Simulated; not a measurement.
Lr I, configuration [Rn] 5f14 7s2 7p1.

All-electron calculation, scalar-relativistic Kohn-Sham, PBE, spin-unpolarised, spherical densities, point nucleus. Program: a radial shooting solver on a logarithmic mesh with Libxc functionals.

Energy parts (eV):
part                       energy
total                 -1021766.18
kinetic                1280337.74
electron-nucleus      -2659368.63
Hartree                 373120.17
exchange-correlation    -15855.46

Orbitals (lengths in bohr, moments of r in powers of bohr; <r^-3> diverges for s and p1/2; r(max) is where P^2 peaks):
1s: occ. 2; eigenvalue (eV) -154353.6; <r^4> 1.031e-07; r(max) 0.006451
2s: occ. 2; eigenvalue (eV) -30202.56; <r^4> 0.00001329; r(max) 0.04001
2p: occ. 6; eigenvalue (eV) -23829.29; <r^4> 0.00001404; <r^-3> 78270; r(max) 0.03566
3s: occ. 2; eigenvalue (eV) -7889.870; <r^4> 0.0004691; r(max) 0.1145
3p: occ. 6; eigenvalue (eV) -6167.396; <r^4> 0.0006260; <r^-3> 19870; r(max) 0.1206
3d: occ. 10; eigenvalue (eV) -4949.242; <r^4> 0.0004932; <r^-3> 1955; r(max) 0.09921
4s: occ. 2; eigenvalue (eV) -2138.547; <r^4> 0.008988; r(max) 0.2538
4p: occ. 6; eigenvalue (eV) -1579.932; <r^4> 0.01350; <r^-3> 5542; r(max) 0.2777
4d: occ. 10; eigenvalue (eV) -1115.591; <r^4> 0.01650; <r^-3> 507.6; r(max) 0.2801
4f: occ. 14; eigenvalue (eV) -655.1905; <r^4> 0.01620; <r^-3> 117.9; r(max) 0.2385
5s: occ. 2; eigenvalue (eV) -502.2830; <r^4> 0.1419; r(max) 0.5133
5p: occ. 6; eigenvalue (eV) -321.8858; <r^4> 0.2482; <r^-3> 1466; r(max) 0.5789
5d: occ. 10; eigenvalue (eV) -160.6020; <r^4> 0.4693; <r^-3> 113.7; r(max) 0.6430
6s: occ. 2; eigenvalue (eV) -73.6930; <r^4> 3.373; r(max) 1.069
6p: occ. 6; eigenvalue (eV) -32.3500; <r^4> 9.927; <r^-3> 218.1; r(max) 1.315
5f: occ. 14; eigenvalue (eV) -14.3252; <r^4> 3.077; <r^-3> 14.73; r(max) 0.7626
7s: occ. 2; eigenvalue (eV) -6.5744; <r^4> 246.5; r(max) 2.824
6d: occ. 0; eigenvalue (eV) -2.9521; <r^4> 223.0; <r^-3> 5.163; r(max) 2.025
7p: occ. 1; eigenvalue (eV) -1.8969; <r^4> 1663; <r^-3> 12.40; r(max) 4.259

The highest occupied level is 7p at -1.897 eV. The configuration is held as typed, so some empty levels lie below it. For comparison, the ionisation energy in NIST's Atomic Spectra Database is 4.96 eV (measured). In exact Kohn-Sham theory the highest level is minus the ionisation energy, but local and semilocal functionals leave it too shallow, through self-interaction and a potential that decays too fast; potentials with the right tail come closer. Summed over all electrons, <r^2> = 103.8 bohr^2, which gives a Langevin (diamagnetic) susceptibility term of -82.2 x 10^-6 cm^3/mol. The density falls to 0.001 e/bohr^3 at r = 5.27 bohr.

Beside tabulated values, note that spin-unpolarised runs miss the spin-polarisation part of the exchange energy of open shells, and scalar-relativistic runs lack spin-orbit coupling.

The run behind this needed 0.29 s on one thread (processor not recorded).
